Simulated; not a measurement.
The numbers below are computed, except where a source is named.
Polarisability of neutral seaborgium, [Rn] 5f14 6d4 7s2, at imaginary frequency. Level of theory: scalar-relativistic Kohn-Sham, LDA (Slater exchange, Perdew-Wang correlation), spin-polarised, spherical densities, finite nucleus; open shells are filled with parallel spins first (spin-orbit coupling, left out, can overturn this in heavy ions); Fermi nuclear charge, rms radius 5.97 fm (estimated from 0.836 A^(1/3) + 0.57 fm) (a radial shooting solver on a logarithmic mesh with Libxc functionals). Response by self-consistent Sternheimer equations with the Hartree and adiabatic LDA kernel, the relativistic mass of each level held fixed and spin-orbit coupling left out.

w (hartree),alpha1(iw) (bohr^3)
0.00266,61.47
0.0143,61.19
0.0360,59.71
0.0697,55.69
0.118,48.53
0.186,39.16
0.280,29.30
0.413,20.55
0.605,13.68
0.892,8.699
1.35,5.269
2.12,2.973
3.59,1.485
6.94,0.5799
17.5,0.1308

Static values: alpha1 = 61.48 bohr^3 (9.111 angstrom^3; uncoupled 127.5). C6 = 793.7, triple-dipole C9 = 33030 atomic units. One-pole (London) frequency 4 C6 / (3 alpha1^2) = 0.280 hartree, against 0.166 for minus the highest occupied eigenvalue. Recommended static value: 40 bohr^3 (Schwerdtfeger and Nagle, 2023 table).

The run behind this took 2.2 s of wall time on one thread (processor not recorded).
